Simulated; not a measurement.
Ideal-gas functions of CH$_{4}$FNbOS, SMILES `[CH3][Nb]([OH])([F])=[S]` at 298.15 K and 1 bar, from a frequency run at PBE0-D4/def2-TZVP.

Molar mass 176.01 g/mol, point group C1 (symmetry number 1), electronic degeneracy 1, moments of inertia 182.851, 250.657, 255.872 u Å². Harmonic wavenumbers (cm⁻¹, unscaled): 128, 158, 165, 172, 183, 195, 402, 520, 542, 562, 570, 632, 698, 757, 1187, 1406, 1412, 3024, 3116, 3136, 3911.

Use S(trans) = R[1.5 ln M + 2.5 ln T − 1.1517]; rotational temperatures θ = 24.2544 K / I; S(rot) = R[ln(√π/σ · √(T³/θAθBθC)) + 1.5]; for each mode x = 1.438777 ν̃/T, S = R[x/(eˣ − 1) − ln(1 − e⁻ˣ)] and H = RT x/(eˣ − 1); 1 cm⁻¹ = 0.0119627 kJ/mol; R = 8.31446 J/(mol·K).

Problem. By hand: the entropy, in J/(mol·K).

Solution. Translation 173.3. Rotation: θ = 0.1326, 0.0968, 0.0948 K, giving 116.2. Vibration, mode by mode: 12.45, 10.77, 10.43, 10.10, 9.61, 9.12, 4.00, 2.55, 2.35, 2.18, 2.11, 1.66, 1.29, 1.03, 0.18, 0.07, 0.07, 0.00, 0.00, 0.00, 0.00, in all 80.0. Electronic 0.0. Sum 369.5 J/(mol·K).

Problem. By hand: H − E and G − E in kJ/mol, counted from the electronic energy.

Solution. Zero-point energy ½ × 22876 × 0.0119627 = 136.8; thermal vibration 13.5; translation, rotation and pV give 4 RT = 9.9. H − E = 160.2 kJ/mol, and G − E = 160.2 − 298.15 × 369.5/1000 = 50.0 kJ/mol.

Vibration gives 22 % of the entropy, 12.5 J/(mol·K) of it from the mode under 150 cm⁻¹: soft modes count most, and the harmonic formula is weakest for them. The sum counts one conformer and one mirror image; others add a mixing term.

Wall-clock times of runs on this molecule (9 atoms): PBE0-D4/def2-TZVP relaxation, 8 s; PBE0-D4/def2-TZVP vibrational analysis, 58 s. They ran on 4 threads (processor not recorded). The program was a development build.
